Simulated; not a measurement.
Geometry (Å), basis def2-TZVPD:
```xyz
2

Cu     0.00000     0.00000    -0.41803
F      0.00000     0.00000     1.34700
```

Output of a run of the program on an excited state of CuF (the molecule's ground state is a closed-shell singlet):

```
WARN dft: RAYON_NUM_THREADS=1 ignored (pool sized by the plan → 1); use --threads N
Functional definition: CAM-B3LYP
integrals: 0.03 GiB planned
735 factors; their error is unknown
integrals: 0.06 GiB planned
156 factors; integrals over basis functions are off by at most 3.9e-5 eV
mean field: 0.37 GiB planned
mean field evaluation 1: about -47356.8814 eV, gradient 2.7e1 eV
mean field evaluation 2: about -47351.7763 eV, gradient 5.1e1 eV
mean field evaluation 4: about -47359.2049 eV, gradient 1.3e0 eV
mean field evaluation 8: about -47359.3155 eV, gradient 1.0e-1 eV
mean field evaluation 16: about -47359.3156 eV, gradient 6.7e-4 eV
mean field evaluation 32: about -47358.6617 eV, gradient 8.3e0 eV
mean field -47359.31556846 eV, -1740.4227458437 hartree, gradient 1.5e-5 eV, S^2 2.001625; 2 other end points of the search recorded, 0 dependent functions left out
the calculation of the forces begins
reference -47359.31566149 eV, -1740.4227492627 hartree; 20, 18 occupied and 68, 70 virtual orbitals, 735 factors
Total energy: -47359.31566149 eV, -1740.4227492627 hartree
Atom 0 at    -0.000000    -0.000000    -0.418033 Å, force    -0.000000     0.000000     0.424513 eV/Å
Atom 1 at     0.000000     0.000000     1.346995 Å, force     0.000000    -0.000000    -0.424513 eV/Å
Dipole moment:    -0.000000    -0.000000    -0.482857 e Å
```

Write an input that produces this run.

One answer among several that fit: 
Input:
```yaml
crystal:
  periodic: [false, false, false]
  atoms:
    - {symbol: Cu, position_ang: [-0.00000000, -0.00000000, -0.41803296]}
    - {symbol: F, position_ang: [0.00000000, 0.00000000, 1.34699509]}
basis:
  gaussian:
    orbitals: def2-TZVPD
hamiltonian:
  xc: {name: CAM-B3LYP}
magnetization: {spin_polarized: true, initial_magnetization: 2}
output: {forces: true}
```
